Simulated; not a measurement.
A set of 12 reactions (redistribution), with CCSD(T)/CBS values in kJ/mol:

```csv
reaction,ΔE
`B[SiH](F)C=C` + `[CH3][AlH][CH2]F` → `B[CH2][AlH][CH3]` + `C=C[SiH](F)F`,-349.1
`[SiH3]C(Cl)[TeH]` + `O[SiH2][CH2][GeH3]` → `[GeH3][CH2][TeH]` + `O[SiH2]C([SiH3])Cl`,2.1
`[CH3][Sn-]1[O]C(C(F)(F)F)=CC(C(F)(F)F)=[O+]1` + `[F][Al]([F])[Cl]` → `[CH3][Sn][F]` + `FC(F)(F)C1=CC(C(F)(F)F)=[O+][Al-]([F])([Cl])[O]1`,-19.4
`C[CH2][GaH][CH3]` + `[NH]=[Ta]([Cl])([Cl])[Cl]` → `C[CH2][GaH][Cl]` + `[CH3][Ta](=[NH])([Cl])[Cl]`,18.1
`C=N[SiH2][GeH3]` + `[Cl][GeH2][Br]` → `C=N[SiH2]Br` + `[Cl][GeH2][GeH3]`,-36.6
`C[O][Hf]([OH])([Cl])[Cl]` + `O[SiH]` → `[OH][Hf]([OH])([Cl])[Cl]` + `CO[SiH]`,5.7
`C[SiH]1[SiH2]S1` + `C[CH](N)[GaH2]` → `N[SiH]1[SiH2]S1` + `C[CH](C)[GaH2]`,-84.6
`N[SiH](O)Br` + `CO[SiH2][SiH2]Cl` → `CO[SiH](N)Br` + `O[SiH2][SiH2]Cl`,1.2
`CS[SiH](O)O` + `Cl[CH2][GeH3]` → `O[SiH](O)CCl` + `C[S][GeH3]`,4.6
`C=C[SiH](C)S` + `[SiH3]N[SiH](Cl)Cl` → `C[SiH](S)N[SiH3]` + `C=C[SiH](Cl)Cl`,3.1
`C[SiH2]C(F)Br` + `BBCl` → `C[SiH2]BCl` + `BC(F)Br`,-26.7
`CCCBO` + `[CH3][Al]([AlH2])[SiH3]` → `CCC[BH][AlH2]` + `[CH3][Al]([OH])[SiH3]`,33.6
```

Isolated molecules relaxed with PBE0-D4/def2-TZVP; ΔE leaves out vibrations. CBS: MP2 limit from def2 TZ/QZ plus the TZ coupled-cluster correction, frozen cores. This one scheme is used for every species. DFT in def2-TZVPP. B3LYP here is the variant with VWN-RPA as its local correlation; programs differ in this. Elements past krypton have def2 core potentials. For Br, Ga, Ge, Hf, Sn, Ta, Te outer-core shells are correlated without core-valence functions, which leaves a few kJ/mol of doubt a bond. Scalar relativity is left out up to krypton. One conformer a species, not always the lowest. Close contacts that the SMILES don't draw, and that count in the energies: Ga···N 2.54 Å in `C[CH](N)[GaH2]`; Br···B 2.28 Å in `BC(F)Br`.

**Question.** Give the mean, mean absolute and largest difference (level minus CCSD(T)/CBS, kJ/mol) for: PBE-D4, r2SCAN-D4, ωB97X-V, B2PLYP, r2SCAN, B3LYP, HF/def2-TZVPP, MP2/def2-TZVPP, SCS-MP2/def2-TZVPP, CCSD(T)/def2-TZVPP, HF/def2-QZVPP, MP2/def2-QZVPP, HF/CBS(def2), MP2/CBS(def2). (An estimate is asked.)

**Answer.** Computed: 
| level | mean | mean absolute | largest |
| --- | --- | --- | --- |
| PBE-D4 | 2.8 | 7.6 | 23.1 |
| r2SCAN-D4 | -0.7 | 3.9 | -14.5 |
| ωB97X-V | 0.2 | 4.2 | 16.6 |
| B2PLYP | 0.2 | 2.0 | -7.6 |
| r2SCAN | -0.7 | 4.1 | -15.4 |
| B3LYP | 0.7 | 4.8 | 17.0 |
| HF/def2-TZVPP | -2.0 | 10.7 | -25.8 |
| MP2/def2-TZVPP | -0.5 | 3.9 | -16.5 |
| SCS-MP2/def2-TZVPP | 0.1 | 2.3 | -5.7 |
| CCSD(T)/def2-TZVPP | 0.5 | 1.8 | 4.2 |
| HF/def2-QZVPP | -2.5 | 10.5 | -26.8 |
| MP2/def2-QZVPP | -0.9 | 4.4 | -18.5 |
| HF/CBS(def2) | -2.6 | 10.4 | -26.9 |
| MP2/CBS(def2) | -1.0 | 4.7 | -18.5 |

The largest T1 diagnostic in the set is 0.017, for `[CH3][Ta](=[NH])([Cl])[Cl]` (customary mark 0.02).

CCSD(T)/CBS is a level of theory with its own doubt, and the functionals carry their triple-zeta basis error, so these figures describe this set and don't rank the functionals.

Wall times of runs on species here (4 to 19 atoms): PBE-D4/def2-TZVPP single point (48 runs), 0.4 to 8.5 s each on 2 to 11 threads, plus one NVIDIA H100 GPU for 4 of the runs; r2SCAN-D4/def2-TZVPP single point (48 runs), 0.8 to 11 s each on 2 to 11 threads, plus one NVIDIA H100 GPU for 4 of the runs; wB97X-V/def2-TZVPP single point (48 runs), 0.95 to 17 s each on 2 to 11 threads, plus one NVIDIA H100 GPU for 4 of the runs; CCSD(T)/def2-QZVPP single point (2 runs), 8.5 to 37 s each on 4 threads; PBE0-D4/def2-TZVP relaxation (48 runs), 2.1 s to 2 min each on 2 to 11 threads, plus one NVIDIA H100 GPU for 7 of the runs; PBE0-D4/def2-TZVP vibrational analysis (33 runs), 6 s to 6.3 min each on 2 to 4 threads, plus one NVIDIA H100 GPU for one of the runs. They ran on various AMD EPYC, Arm Neoverse and Intel Xeon processors (where recorded). Some hosts and some GPUs were shared, so the times are rough. The program was a development build.
